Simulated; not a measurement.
Nudged elastic band run: F₂Ge₂H₆O

input.yaml

```yaml
crystal:
  periodic: [false, false, false]
  atoms:
    - { symbol: Ge, position_ang: [0.162144, -0.274284, 0.255306] }
    - { symbol: Ge, position_ang: [0.283902, -0.015976, 2.674083] }
    - { symbol: H, position_ang: [-0.496798, -1.160056, 3.341064] }
    - { symbol: H, position_ang: [1.761539, -0.072991, 3.110137] }
    - { symbol: H, position_ang: [-0.322099, 1.345777, 3.049492] }
    - { symbol: F, position_ang: [1.767778, -0.072466, -0.416711] }
    - { symbol: F, position_ang: [-0.673265, 1.106218, -0.473311] }
    - { symbol: H, position_ang: [-0.396494, -1.530235, -0.44219] }
    - { symbol: O, position_ang: [-2.494609, 0.002369, 1.151708] }
    - { symbol: H, position_ang: [-2.351368, 0.740572, 0.535202] }
    - { symbol: H, position_ang: [-3.124631, -0.574129, 0.697919] }
basis:
  gaussian: { orbitals: def2-SVP }
hamiltonian:
  xc: b3lyp
neb:
  order_check: false
  images: 5
  f_tol: 0.05
  max_iterations: 60
  final_atoms:
    - { symbol: Ge, position_ang: [-0.52425518, -0.11506569, -0.91919264] }
    - { symbol: Ge, position_ang: [-0.20710814, 0.09989986, 3.41730981] }
    - { symbol: H, position_ang: [-0.70604748, 0.22265911, 4.87060006] }
    - { symbol: H, position_ang: [0.60144643, -1.19750452, 3.24920419] }
    - { symbol: H, position_ang: [0.63650136, 1.33042609, 3.04673836] }
    - { symbol: F, position_ang: [0.74600728, -0.11126838, 0.27008448] }
    - { symbol: F, position_ang: [-0.86311482, 1.56815702, -1.14752689] }
    - { symbol: H, position_ang: [-0.06882895, -0.76385817, -2.21626662] }
    - { symbol: O, position_ang: [-1.92046109, -0.9278258, -0.24617395] }
    - { symbol: H, position_ang: [-2.12653278, -0.65355663, 0.66065443] }
    - { symbol: H, position_ang: [-1.45150763, 0.0427361, 2.49726777] }
  initial_path:
    images:
      - { positions_ang: [[0.162144, -0.274284, 0.255306], [0.283902, -0.015976, 2.674083], [-0.496798, -1.160056, 3.341064], [1.761539, -0.072991, 3.110137], [-0.322099, 1.345777, 3.049492], [1.767778, -0.072466, -0.416711], [-0.673265, 1.106218, -0.473311], [-0.396494, -1.530235, -0.44219], [-2.494609, 0.002369, 1.151708], [-2.351368, 0.740572, 0.535202], [-3.124631, -0.574129, 0.697919]] }
      - { positions_ang: [[0.097899, -0.16663115, 0.1668253], [0.19737834, 0.00378427, 2.69582539], [-0.77056947, -0.94306912, 3.3215599], [1.5705195, -0.33324726, 3.15069391], [-0.1368245, 1.39376713, 3.11814684], [1.69056589, 0.01413973, -0.47803215], [-0.76514388, 1.18639923, -0.4984639], [-0.48373773, -1.44473503, -0.46695511], [-2.32130476, -0.03739656, 0.99487424], [-2.3930005, 0.23053671, 0.39646711], [-2.56968289, -0.40874895, 1.08175747]] }
      - { positions_ang: [[0.03365401, -0.05897831, 0.0783446], [0.11085467, 0.02354454, 2.71756778], [-1.04434094, -0.72608224, 3.30205581], [1.3795, -0.59350352, 3.19125082], [0.04845001, 1.44175726, 3.18680169], [1.61335378, 0.10074546, -0.53935329], [-0.85702276, 1.26658046, -0.5236168], [-0.57098147, -1.35923506, -0.49172023], [-2.14800052, -0.07716211, 0.83804048], [-2.434633, -0.27949859, 0.25773222], [-2.01473478, -0.2433689, 1.46559593]] }
      - { positions_ang: [[-0.03059099, 0.04867454, -0.01013609], [0.02433101, 0.04330481, 2.73931017], [-1.3181124, -0.50909535, 3.28255171], [1.1884805, -0.85375979, 3.23180773], [0.23372451, 1.48974739, 3.25545653], [1.53614167, 0.18735119, -0.60067444], [-0.94890164, 1.34676169, -0.54876971], [-0.6582252, -1.27373509, -0.51648534], [-1.97469628, -0.11692767, 0.68120672], [-2.4762655, -0.78953388, 0.11899732], [-1.45978668, -0.07798885, 1.8494344]] }
      - { positions_ang: [[-0.19514572, -0.00590554, -0.31315494], [-0.05281537, 0.06216983, 2.96531005], [-1.11409076, -0.2651772, 3.81190116], [0.99280248, -0.96834137, 3.23760655], [0.36798346, 1.43664029, 3.18588381], [1.27276354, 0.08781133, -0.31042147], [-0.92030603, 1.42056013, -0.74835544], [-0.46175979, -1.10377611, -1.0830791], [-1.95661788, -0.38722704, 0.37207983], [-2.35968793, -0.74420813, 0.29954969], [-1.45702699, -0.0377472, 2.06537886]] }
      - { positions_ang: [[-0.35970045, -0.06048561, -0.61617379], [-0.12996176, 0.08103484, 3.19130993], [-0.91006912, -0.02125904, 4.34125061], [0.79712446, -1.08292294, 3.24340537], [0.50224241, 1.38353319, 3.11631108], [1.00938541, -0.01172852, -0.02016849], [-0.89171042, 1.49435858, -0.94794116], [-0.26529437, -0.93381714, -1.64967286], [-1.93853949, -0.65752642, 0.06295294], [-2.24311035, -0.69888238, 0.48010206], [-1.45426731, 0.00249445, 2.28132331]] }
      - { positions_ang: [[-0.52425518, -0.11506569, -0.91919264], [-0.20710814, 0.09989986, 3.41730981], [-0.70604748, 0.22265911, 4.87060006], [0.60144643, -1.19750452, 3.24920419], [0.63650136, 1.33042609, 3.04673836], [0.74600728, -0.11126838, 0.27008448], [-0.86311482, 1.56815702, -1.14752689], [-0.06882895, -0.76385817, -2.21626662], [-1.92046109, -0.9278258, -0.24617395], [-2.12653278, -0.65355663, 0.66065443], [-1.45150763, 0.0427361, 2.49726777]] }
```

Launched with:

```bash
$ dft run input.yaml --threads 4 --pin off --max-ram 5120MiB --backend cpu --events-out ev --progress --plain --runs-dir out
```

Output, in part (warnings, iteration lines, the closing report on the highest movable image, with atoms numbered from 0):

```
NEB end point (image 0): max|allowed force component| = 2.010e-2 eV/Å (the criterion of neb.relax_end_points is 1.000e-2)
NEB end point (image 6): max|allowed force component| = 2.766e-2 eV/Å (the criterion of neb.relax_end_points is 1.000e-2)
NEB iter   1: max|band force component| = 1.845e2 eV/Å  barrier→ = 36.5186 eV  barrier← = 36.4953 eV  Δτ_max = 0.2000 Å  (187 SCF iters)
NEB iter   2: max|band force component| = 3.316e1 eV/Å  barrier→ = 5.0965 eV  barrier← = 5.0733 eV  Δτ_max = 0.2000 Å  (162 SCF iters)
NEB iter   3: max|band force component| = 2.019e1 eV/Å  barrier→ = 2.7764 eV  barrier← = 2.7531 eV  Δτ_max = 0.2000 Å  (156 SCF iters)
NEB iter   4: max|band force component| = 3.778e0 eV/Å  barrier→ = 1.5234 eV  barrier← = 1.5001 eV  Δτ_max = 0.1981 Å  (157 SCF iters)
NEB iter   5: max|band force component| = 1.768e0 eV/Å  barrier→ = 1.7728 eV  barrier← = 1.7495 eV  Δτ_max = 0.2000 Å  (152 SCF iters)
NEB iter   6: max|band force component| = 1.049e0 eV/Å  barrier→ = 1.7388 eV  barrier← = 1.7155 eV  Δτ_max = 0.2000 Å  (146 SCF iters)
NEB iter   7: max|band force component| = 1.599e0 eV/Å  barrier→ = 1.5355 eV  barrier← = 1.5122 eV  Δτ_max = 0.1009 Å  (140 SCF iters)
NEB iter   8: max|band force component| = 7.960e-1 eV/Å  barrier→ = 1.2903 eV  barrier← = 1.2670 eV  Δτ_max = 0.1006 Å  (144 SCF iters)
NEB iter   9: max|band force component| = 5.886e-1 eV/Å  barrier→ = 1.0676 eV  barrier← = 1.0444 eV  Δτ_max = 0.1004 Å  (140 SCF iters)
NEB iter  10: max|band force component| = 5.538e-1 eV/Å  barrier→ = 1.1585 eV  barrier← = 1.1352 eV  Δτ_max = 0.1009 Å  (141 SCF iters)
NEB iter  11: max|band force component| = 8.258e-1 eV/Å  barrier→ = 1.2501 eV  barrier← = 1.2268 eV  CI = image 4  Δτ_max = 0.1013 Å  (144 SCF iters)
NEB iter  12: max|band force component| = 8.022e-1 eV/Å  barrier→ = 1.2003 eV  barrier← = 1.1770 eV  CI = image 4  Δτ_max = 0.1986 Å  (145 SCF iters)
NEB iter  13: max|band force component| = 9.131e-1 eV/Å  barrier→ = 1.0604 eV  barrier← = 1.0371 eV  CI = image 4  Δτ_max = 0.2000 Å  (152 SCF iters)
NEB iter  14: max|band force component| = 1.006e0 eV/Å  barrier→ = 1.2470 eV  barrier← = 1.2237 eV  CI = image 3  Δτ_max = 0.2000 Å  (143 SCF iters)
NEB iter  15: max|band force component| = 1.666e0 eV/Å  barrier→ = 1.4395 eV  barrier← = 1.4162 eV  CI = image 3  Δτ_max = 0.2000 Å  (145 SCF iters)
NEB iter  16: max|band force component| = 1.977e0 eV/Å  barrier→ = 1.5437 eV  barrier← = 1.5204 eV  CI = image 3  Δτ_max = 0.2000 Å  (139 SCF iters)
NEB iter  17: max|band force component| = 2.207e0 eV/Å  barrier→ = 1.9264 eV  barrier← = 1.9031 eV  CI = image 3  Δτ_max = 0.2000 Å  (145 SCF iters)
NEB iter  18: max|band force component| = 1.576e0 eV/Å  barrier→ = 2.5072 eV  barrier← = 2.4839 eV  CI = image 3  Δτ_max = 0.2000 Å  (150 SCF iters)
NEB iter  19: max|band force component| = 1.009e0 eV/Å  barrier→ = 2.4650 eV  barrier← = 2.4417 eV  CI = image 3  Δτ_max = 0.1969 Å  (144 SCF iters)
NEB iter  20: max|band force component| = 5.187e-1 eV/Å  barrier→ = 2.4187 eV  barrier← = 2.3954 eV  CI = image 3  Δτ_max = 0.0860 Å  (145 SCF iters)
NEB iter  21: max|band force component| = 2.448e-1 eV/Å  barrier→ = 2.4006 eV  barrier← = 2.3773 eV  CI = image 3  Δτ_max = 0.1556 Å  (140 SCF iters)
NEB iter  22: max|band force component| = 1.583e-1 eV/Å  barrier→ = 2.4005 eV  barrier← = 2.3772 eV  CI = image 3  Δτ_max = 0.0813 Å  (147 SCF iters)
NEB iter  23: max|band force component| = 1.214e-1 eV/Å  barrier→ = 2.3988 eV  barrier← = 2.3755 eV  CI = image 3  Δτ_max = 0.1610 Å  (142 SCF iters)
NEB iter  24: max|band force component| = 9.845e-2 eV/Å  barrier→ = 2.3977 eV  barrier← = 2.3744 eV  CI = image 3  Δτ_max = 0.0801 Å  (140 SCF iters)
NEB iter  25: max|band force component| = 5.006e-2 eV/Å  barrier→ = 2.3965 eV  barrier← = 2.3732 eV  CI = image 3  Δτ_max = 0.1925 Å  (143 SCF iters)
NEB iter  26: max|band force component| = 4.748e-2 eV/Å  barrier→ = 2.3957 eV  barrier← = 2.3724 eV  CI = image 3  Δτ_max = 0.0000 Å  (274 SCF iters)
Total energy: -120597.23837568 eV, -4431.8667665620 hartree
Atom 0 at    -0.377253     0.026166    -0.099652 Å, force    -0.023264     0.001505    -0.003092 eV/Å
Atom 1 at    -0.075196     0.038122     2.824611 Å, force     0.014092     0.008301    -0.002032 eV/Å
Atom 2 at    -1.042768    -0.156602     4.023995 Å, force    -0.010315    -0.000551     0.005992 eV/Å
Atom 3 at     1.004579    -1.056366     2.922882 Å, force     0.004767    -0.002372    -0.002159 eV/Å
Atom 4 at     0.568534     1.429062     2.954491 Å, force    -0.000373    -0.001986    -0.002553 eV/Å
Atom 5 at     1.316134     0.310401     0.292139 Å, force     0.022658     0.013177     0.008071 eV/Å
Atom 6 at    -0.712312     1.514081    -0.915689 Å, force     0.001996     0.006378    -0.006882 eV/Å
Atom 7 at    -0.291799    -1.199908    -1.016135 Å, force     0.001941    -0.014077    -0.006140 eV/Å
Atom 8 at    -2.209266    -0.185997     0.568287 Å, force     0.037264    -0.011009     0.025548 eV/Å
Atom 9 at    -2.633307    -1.032343     0.334946 Å, force    -0.021133     0.010236    -0.008350 eV/Å
Atom 10 at    -1.431249    -0.191819     1.592824 Å, force    -0.027634    -0.009602    -0.008402 eV/Å
Dipole moment:    -0.448263    -0.689647    -0.047372 e Å
```

The forces met the threshold. Neighbouring images differ by up to 2.3 eV, so the band resolves the path poorly. A vibrational analysis at the climbing image gives one clearly imaginary mode, 1405i cm⁻¹, and a faint second one (39i cm⁻¹) that may be numerical noise or a soft torsion: probably a first-order saddle point. The orbitals stay closed-shell, which can raise the energy where a bond breaks towards radicals; this wasn't checked here.

Final band (atoms are numbered from 1 in the order of the input):

```tsv
image	path coordinate (Å)	energy (kJ/mol)	Ge1–Ge2 (Å)	O9–H11 (Å)	Ge1–O9 (Å)
0	0.00	0.0	2.44	0.97	2.82
1	2.15	4.6	2.44	0.97	2.77
2	4.30	8.6	2.44	0.97	2.66
3	6.44	231.2	2.94	1.29	1.96
4	7.62	56.6	3.67	2.09	1.77
5	8.79	12.6	4.24	2.68	1.75
6	9.97	2.2	4.35	2.95	1.75
```

The run took 6.2 min on 4 threads of Arm Neoverse V1, on a shared host, peak memory 0.43 GiB.
